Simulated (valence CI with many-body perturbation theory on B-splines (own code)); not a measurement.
Hyperfine factors and g values of Ts¹¹⁰⁺

Calculated by relativistic CI+MBPT: five valence electrons over a frozen Dirac-Fock core [He], a basis of 11 s, 11 p, 10 d, 8 f, 5 g, 2 h functions for each j, with the one-electron correlation potential Σ1, the two-electron term Σ2, the three-electron term Σ3, Breit, model QED; selected CI, second order for the rest, scaled by the run's own slope (own B-spline code, finite nucleus).

The last digits are not significant, and no measured levels were compared; by estimate large intervals hold to a few tenths of a per cent, small ones and those within an open d or f shell to about a per cent. Among the levels kept, up to 5200 cm⁻¹ of a level comes from second order outside the variational space, and about a tenth of that is noise between levels of different J, which matters for small intervals. The start configuration was taken from a lighter ion of the sequence.

A/g_I is the dipole constant over the nuclear g factor μ/I (μ in nuclear magnetons, uniformly magnetised nucleus), B/Q the quadrupole constant per barn. Both hold the static response of the core; the bare values leave it out. Large factors of s and p1/2 electrons are usually good to 5 to 10 %; those of open d and f shells near neutrality can be off by tens of per cent, and small factors of p3/2, d and f electrons come from cancelling terms and can be off by a factor of two or in sign, in half-filled shells by more. B is blank for J = 1/2, where it vanishes, and for nearly pure S terms. Energies count from the lowest level.

Levels are named by their leading jj configuration (3d3/2^4 stands for four electrons in 3d with j = 3/2), which in mixed levels can hold well under half, so a name can repeat and another be missing. Letters in brackets count levels of one name in rising energy.

| Level | E (Ry) | g | A/g_I (MHz) | A/g_I bare | B/Q (MHz/b) | B/Q bare |
| --- | --- | --- | --- | --- | --- | --- |
| (2s^2 2p1/2^2 2p3/2) J=3/2 | 0.0 | 1.242 | 3870000 | 3940000 | 8650000 | 8660000 |
| (2s^2 2p1/2 2p3/2^2) J=3/2 | 1057.1 | 1.386 | -2.89e+07 | -2.88e+07 | 176000 | 176000 |
| (2s^2 2p1/2 2p3/2^2) J=5/2 | 1057.6 | 1.092 | 3.67e+07 | 3.67e+07 | -3590 | -3600 |
| (2s^2 2p1/2 2p3/2^2) J=1/2 | 1066.9 | 0.504 | 1.68e+08 | 1.68e+08 |  |  |
| (2s 2p1/2^2 2p3/2^2) J=5/2 | 1097.1 | 1.364 | 7.65e+07 | 7.59e+07 | 412000 | 412000 |
| (2s 2p1/2^2 2p3/2^2) J=1/2 | 1113.2 | 1.856 | 3.67e+08 | 3.64e+08 |  |  |
| (2s 2p1/2^2 2p3/2^2) J=3/2 | 1113.6 | 1.118 | -6.89e+07 | -6.80e+07 | -345000 | -345000 |
| (2s^2 2p1/2^2 3s) J=1/2 | 1488.1 | 1.941 | 1.05e+08 | 1.04e+08 |  |  |
| (2s^2 2p1/2^2 3p1/2) J=1/2 | 1500.5 | 0.600 | 5.15e+07 | 5.14e+07 |  |  |
| (2s^2 2p1/2^2 3p3/2) J=3/2 | 1812.2 | 1.293 | 1270000 | 1300000 | 2960000 | 2960000 |
| (2s^2 2p1/2^2 3d3/2) J=3/2 | 1823.3 | 0.757 | 696000 | 697000 | 555000 | 557000 |
| (2s^2 2p1/2^2 3d5/2) J=5/2 | 1881.7 | 1.162 | 215000 | 215000 | 486000 | 488000 |
| (2s^2 2p3/2^3) J=3/2 | 2132.6 | 1.237 | 3920000 | 3990000 | -8900000 | -8910000 |
| (2s 2p1/2 2p3/2^3) J=3/2 [a] | 2162.4 | 1.549 | 7.21e+07 | 7.13e+07 | -6640000 | -6650000 |
| (2s 2p1/2 2p3/2^3) J=5/2 | 2164.5 | 1.212 | 1.10e+08 | 1.09e+08 | -9170000 | -9180000 |
| (2s 2p1/2 2p3/2^3) J=3/2 [b] | 2176.9 | 0.912 | 6260000 | 6790000 | -3540000 | -3550000 |
| (2s 2p1/2 2p3/2^3) J=1/2 | 2177.3 | 1.287 | -1.73e+08 | -1.72e+08 |  |  |
| (2p1/2^2 2p3/2^3) J=3/2 | 2222.6 | 1.239 | 3700000 | 3900000 | -8730000 | -8740000 |
| (2s^2 2p1/2^2 4s) J=1/2 | 2327.3 | 1.970 | 4.18e+07 | 4.15e+07 |  |  |
| (2s^2 2p1/2^2 4p1/2) J=1/2 | 2331.8 | 0.631 | 2.09e+07 | 2.09e+07 |  |  |
| (2s^2 2p1/2^2 4p3/2) J=3/2 | 2459.6 | 1.311 | 548000 | 563000 | 1310000 | 1310000 |
| (2s^2 2p1/2^2 4d3/2) J=3/2 | 2464.0 | 0.776 | 303000 | 304000 | 266000 | 266000 |
| (2s^2 2p1/2^2 4d5/2) J=5/2 | 2489.0 | 1.179 | 102000 | 102000 | 221000 | 222000 |
| (2s^2 2p1/2^2 4f5/2) J=5/2 | 2490.5 | 0.835 | 74700 | 74800 | 70200 | 70500 |
| (2s^2 2p1/2^2 4f7/2) J=7/2 | 2501.6 | 1.122 | 36400 | 36400 | 71900 | 72200 |
| (2s^2 2p1/2 2p3/2 3s) J=3/2 [a] | 2549.9 | 1.604 | 3300000 | 3170000 | 5810000 | 5820000 |
| (2s^2 2p1/2 2p3/2 3s) J=5/2 | 2550.3 | 1.233 | 5.72e+07 | 5.70e+07 | 8660000 | 8670000 |
| (2s^2 2p1/2 2p3/2 3s) J=1/2 | 2551.3 | 1.249 | -8.48e+07 | -8.44e+07 |  |  |
| (2s^2 2p1/2 2p3/2 3s) J=3/2 [b] | 2551.7 | 0.870 | 4.02e+07 | 4.03e+07 | 4750000 | 4750000 |
| (2s^2 2p1/2 2p3/2 3p1/2) J=1/2 | 2561.2 | 1.694 | -6.69e+07 | -6.67e+07 |  |  |
| (2s^2 2p1/2 2p3/2 3p1/2) J=3/2 [a] | 2561.2 | 1.057 | 3.04e+07 | 3.04e+07 | 1690000 | 1690000 |
| (2s^2 2p1/2 2p3/2 3p1/2) J=5/2 | 2561.3 | 0.966 | 4.64e+07 | 4.64e+07 | 8620000 | 8630000 |
| (2s^2 2p1/2 2p3/2 3p1/2) J=3/2 [b] | 2571.7 | 1.239 | 6860000 | 6920000 | 8740000 | 8750000 |
| (2s 2p1/2^2 2p3/2 3s) J=5/2 | 2584.8 | 1.504 | 9.70e+07 | 9.62e+07 | 8740000 | 8750000 |
| (2s 2p1/2^2 2p3/2 3s) J=3/2 [a] | 2590.1 | 1.338 | 1.08e+08 | 1.07e+08 | 4170000 | 4180000 |
| (2s 2p1/2^2 2p3/2 3p1/2) J=5/2 | 2597.8 | 1.238 | 8.62e+07 | 8.56e+07 | 8660000 | 8670000 |
| (2s 2p1/2^2 2p3/2 3p1/2) J=3/2 [a] | 2598.7 | 1.559 | 1.06e+08 | 1.05e+08 | 5900000 | 5900000 |
| (2s 2p1/2^2 2p3/2 3s) J=1/2 | 2599.5 | 0.798 | -1.51e+08 | -1.50e+08 |  |  |
| (2s 2p1/2^2 2p3/2 3s) J=3/2 [b] | 2602.1 | 1.318 | -3.93e+07 | -3.87e+07 | 6570000 | 6580000 |
| (2s 2p1/2^2 2p3/2 3p1/2) J=1/2 | 2611.4 | 1.242 | -1.34e+08 | -1.32e+08 |  |  |

Run time: the run behind this took 62 s on one thread of Intel Xeon Platinum 8488C (Sapphire Rapids). The host was shared, so the time is rough.
